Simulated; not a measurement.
The nuclear charge of the hassium ion Hs2+ is varied continuously with 106 electrons held in [Rn] 5f14 6d5 7s1. Calculated with a radial shooting solver on a logarithmic mesh with Libxc functionals: scalar-relativistic Kohn-Sham, PBE, spin-polarised, spherical densities, finite nucleus; open shells are filled with parallel spins first (spin-orbit coupling, left out, can overturn this in heavy ions); Fermi nuclear charge, rms radius 5.97 fm (estimated from 0.836 A^(1/3) + 0.57 fm). By the Hellmann-Feynman theorem dE/dZ = E(electron-nucleus)/Z, the electronic potential at the nucleus (averaged over a nucleus of fixed radius). The scalar-relativistic energy here is not variational (the density holds large components alone), so the two differ by a part that grows with Z.

Z,E (hartree),E(electron-nucleus)/Z (hartree),HOMO,e(HOMO) (eV),<r> HOMO (bohr)
107.5,-41999.5676,-1025.48,6d,-18.507,1.969
107.6,-42104.1191,-1027.34,6d,-19.646,1.950
107.7,-42208.8654,-1029.22,6d,-20.802,1.932
107.8,-42313.8070,-1031.09,6d,-21.975,1.914
107.9,-42418.9442,-1032.97,6d,-23.165,1.897
108,-42524.2774,-1034.85,6d,-24.372,1.880
108.1,-42629.8071,-1036.74,6d,-25.595,1.864
108.2,-42735.5335,-1038.63,6d,-26.833,1.848
108.3,-42841.4571,-1040.52,6d,-28.087,1.833
108.4,-42947.5783,-1042.42,7s,-29.252,2.384
108.5,-43053.8975,-1044.32,7s,-30.346,2.367
108.6,-43160.4150,-1046.22,7s,-31.453,2.349
108.7,-43267.1314,-1048.13,7s,-32.572,2.332
108.8,-43374.0469,-1050.04,7s,-33.703,2.315
108.9,-43481.1621,-1051.96,7s,-34.846,2.299
109,-43588.4772,-1053.88,7s,-36.001,2.283

The central difference of E at Z = 108 is -1054.314 hartree, to compare with the third column; the second derivative is -19.6 hartree.

Run times: 16 timed runs behind this took 0.27 to 0.31 s of wall time each (median 0.29 s), on one thread (processor not recorded).
